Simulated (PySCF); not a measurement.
Order these species by their calculated properties.

All species are isolated and taken at one optimised geometry, non-relativistic unless stated. Electronic properties by PySCF.

The conformers computed, where there is a choice (atom-mapped SMILES and torsion angles):
- `[N:1]#[C:2][SiH2:3][CH2:4][NH:5][CH2:6][CH:7]1[CH2:8][CH2:9]1`: C2–Si3–C4–N5 -179°, Si3–C4–N5–C6 -166°, C4–N5–C6–C7 -67°, N5–C6–C7–C8 -79°
- `[N:1]#[C:2][CH2:3][C:4]1([NH:5][SiH2:6][SH:7])[CH2:8][CH2:9]1`: C2–C3–C4–N5 62°, C3–C4–N5–Si6 140°, C4–N5–Si6–S7 -179°, H–S7–Si6–N5 52°
- `[CH2:1]=[CH:2][C@@:3]([CH3:4])([C:5]#[N:6])[CH2:7][S@@:8]([CH3:9])=[O:10]`: C1–C2–C3–C4 2°, C2–C3–C7–S8 176°, C3–C7–S8–C9 94°
- `[CH:1]#[C:2][CH2:3][Si@@:4]1([NH2:5])[CH2:6][CH2:7][N:8]1[CH3:9]`: C2–C3–Si4–N5 63°, H–N5–Si4–C3 -32°, H–N5–Si4–C3 -179°
- `[CH3:1][CH2:2][C:3](=[O:4])[N:5]([CH3:6])[CH3:7]`: C1–C2–C3–O4 -2°, C2–C3–N5–C6 0°
- `[CH2:1]=[C:2]([CH3:3])[CH2:4][NH:5][CH2:6][SiH2:7][C:8]#[N:9]`: C1–C2–C4–N5 117°, C2–C4–N5–C6 -178°, C4–N5–C6–Si7 -176°, N5–C6–Si7–C8 179°
- `[CH3:1][SiH2:2][NH:3][CH2:4]/[CH:5]=[CH:6]\[CH2:7][C:8]#[N:9]`: C1–Si2–N3–C4 175°, Si2–N3–C4–C5 -149°, N3–C4–C5–C6 30°, C5–C6–C7–C8 -91°
- `[SiH3:1][S:2][SiH2:3][SiH2:4][c:5]1[cH:6][cH:7][cH:8][s:9]1`: Si1–S2–Si3–Si4 180°, S2–Si3–Si4–C5 180°, Si3–Si4–C5–C6 -6°
- `[CH3:1][c:2]1[cH:3][n:4][n:5]([SiH:6]([CH3:7])[CH3:8])[cH:9]1`: N4–N5–Si6–C7 -61°
- `[H]/[N:5]=[C:4](\[CH2:3][C:2]#[N:1])[CH2:6][CH2:7][S:8][SiH3:9]`: C2–C3–C4–N5 117°, C3–C4–C6–C7 -102°, C4–C6–C7–S8 65°, C6–C7–S8–Si9 -175°
- `[O:1]=[C:2]1[CH2:3][CH:4]=[C:5]([SiH2:6][SiH3:7])[CH2:8]1`: C4–C5–Si6–Si7 -119°

The conformers of `C=C(O[SiH2]O)C(=O)O` aren't listed.

(1) Rank by smallest rotational constant, lowest first (GFN2-xTB).
A. `CCC(=O)N(C)C`
B. `N#C[SiH2]CNCC1CC1`
C. `N#CCC1(N[SiH2]S)CC1`
D. `C#CC[Si@@]1(N)CCN1C`
E. `C=C[C@@](C)(C#N)C[S@@](C)=O`

(2) Rank by HOMO energy, lowest first (PBE0/pcSseg-1 at GFN2-xTB geometries).
A. `C=C(C)CNC[SiH2]C#N`
B. `N#C[SiH2]CNCC1CC1`
C. `[SiH3]S[SiH2][SiH2]c1cccs1`
D. `C=C(O[SiH2]O)C(=O)O`
E. `C[SiH2]NC/C=C\CC#N`
F. `N#CCC1(N[SiH2]S)CC1`
G. `C(C[Si@@]1(N)CCN1C)#C`

(3) Rank by HOMO–LUMO gap, lowest first (PBE0/pcSseg-1 at GFN2-xTB geometries).
A. `N[Si@]1(N(C)CC1)CC#C`
B. `N#CCC1(N[SiH2]S)CC1`
C. `O=C(N(C)C)CC`
D. `CC1=CN([SiH](C)C)N=C1`
E. `[SiH3]S[SiH2][SiH2]C1=CC=CS1`
F. `C[SiH2]NC/C=C\CC#N`

(4) Rank by dipole moment, highest first (PBE0/pcSseg-1 at GFN2-xTB geometries).
A. `C#CC[Si@@]1(N)CCN1C`
B. `[SiH3]S[SiH2][SiH2]C1=CC=CS1`
C. `[H]/N=C(\CC#N)CCS[SiH3]`
D. `O=C1CC=C([SiH2][SiH3])C1`
E. `C=C[C@@](C)(C#N)C[S@@](C)=O`
F. `C[SiH2]NC/C=C\CC#N`
G. `CC1=CN([SiH](C)C)N=C1`

(5) By how much do the two ends of that ranking differ?

## Answers

(1) B (0.435 GHz), C (0.525 GHz), E (0.640 GHz), D (0.858 GHz), A (1.383 GHz).

(2) D (-7.44 eV), F (-7.24 eV), C (-7.11 eV), A (-7.00 eV), E (-6.88 eV), B (-6.73 eV), G (-5.99 eV).

(3) E (6.15 eV), F (6.58 eV), A (7.08 eV), D (7.23 eV), B (7.41 eV), C (7.90 eV).

(4) C (4.06 D), F (3.21 D), E (2.82 D), D (2.44 D), B (2.20 D), G (1.52 D), A (0.86 D).

(5) By 3.20 D, between `[H]/N=C(\CC#N)CCS[SiH3]` and `C#CC[Si@@]1(N)CCN1C`.

Cost: 12 timed runs behind this (PBE0/pcSseg-1 NMR shielding; inputs of 14 to 21 atoms) needed 21 s to 2.2 min of wall time each (median 62 s), on one thread of various AMD EPYC, Arm Neoverse and Intel Xeon processors (where recorded). Some hosts were shared with other jobs.
